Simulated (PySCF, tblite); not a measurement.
Isomers of C5H7OP. All values are computed: GFN2-xTB (tblite) harmonic vibrations without scaling, gas phase. Errors from tens to a few hundred cm⁻¹ against measured bands are possible. Modes of hydrogen on phosphorus can be 10 to 20 % off. One conformer each.

Electronic energies: PBE0/pcSseg-1 single points on the GFN2-xTB geometries (PySCF, gas phase).

```
                SMILES  electronic energy, lowest = 0 (kJ/mol)
         C=CC1=C(OC)P1                                   217.3
           O=C=PC1CCC1                                    66.2
      CC1=CC=C[P@H]1=O                                     0.0
C#C[P@@]1(=O)C[C@@H]1C                                   182.2
             CPc1ccco1                                     2.9
    C#C[P@@](C)(=O)C=C                                   126.3
```

How do GFN2-xTB zero-point energies change the relative energies?

| SMILES | ZPE (kJ/mol) | of it from modes above 1550 cm⁻¹ | electronic (kJ/mol) | with ZPE, lowest = 0 (kJ/mol) | lowest mode (cm⁻¹) | rings |
| --- | --- | --- | --- | --- | --- | --- |
| CC1=CC=C[P@H]1=O | 274.2 | 142.2 | 0.0 | 0.0 | 85 | 1 |
| CPc1ccco1 | 274.5 | 133.9 | 2.9 | 3.3 | 31 | 1 |
| O=C=PC1CCC1 | 285.3 | 138.0 | 66.2 | 77.3 | 46 | 1 |
| C#C[P@@](C)(=O)C=C | 266.0 | 152.8 | 126.3 | 118.1 | 68 | 0 |
| C#C[P@@]1(=O)C[C@@H]1C | 272.5 | 142.2 | 182.2 | 180.6 | 90 | 1 |
| C=CC1=C(OC)P1 | 266.2 | 142.1 | 217.3 | 209.4 | 20i | 1 |

The zero-point energies span 19.3 kJ/mol, from `C#C[P@@](C)(=O)C=C` to `O=C=PC1CCC1`. Slightly imaginary modes are left out of the zero-point energy: `C=CC1=C(OC)P1` 19.9i cm⁻¹. The order is unchanged.

And how do the electronic energies of GFN2-xTB itself compare?

`CC1=CC=C[P@H]1=O` 0.0; `CPc1ccco1` 57.5; `O=C=PC1CCC1` 163.7; `C#C[P@@](C)(=O)C=C` 173.3; `C#C[P@@]1(=O)C[C@@H]1C` 212.9; `C=CC1=C(OC)P1` 289.1 kJ/mol, lowest = 0. Against the energies above, taken from the same isomer `CC1=CC=C[P@H]1=O`, the largest difference is 97.5 kJ/mol.

What do entropy and thermal enthalpy add at 298.15 K and 1 bar (rigid rotor, harmonic oscillator, one conformer each)?

```tsv
SMILES	point group	symmetry number	S (J/(mol K))	H − H(0) (kJ/mol)	ZPE + H − H(0) − TS (kJ/mol)
CC1=CC=C[P@H]1=O	C1	1	355.3	22.10	190.3
CPc1ccco1	C1	1	363.2	22.01	188.3
O=C=PC1CCC1	Cs	1	368.9	22.23	197.5
C#C[P@@](C)(=O)C=C	C1	1	389.7	26.90	176.8
C#C[P@@]1(=O)C[C@@H]1C	C1	1	373.4	24.81	186.0
```

Not tabulated: `C=CC1=C(OC)P1` (lowest mode only 20i cm⁻¹).

Wall times with 14 atoms in the input, where recorded: PBE0/pcSseg-1 NMR shielding in PySCF (6 runs), 34 to 56 s each. They ran on one thread of Arm Neoverse N1 (where recorded). The times give a sense of scale. Some hosts were shared with other jobs, which can slow a run.
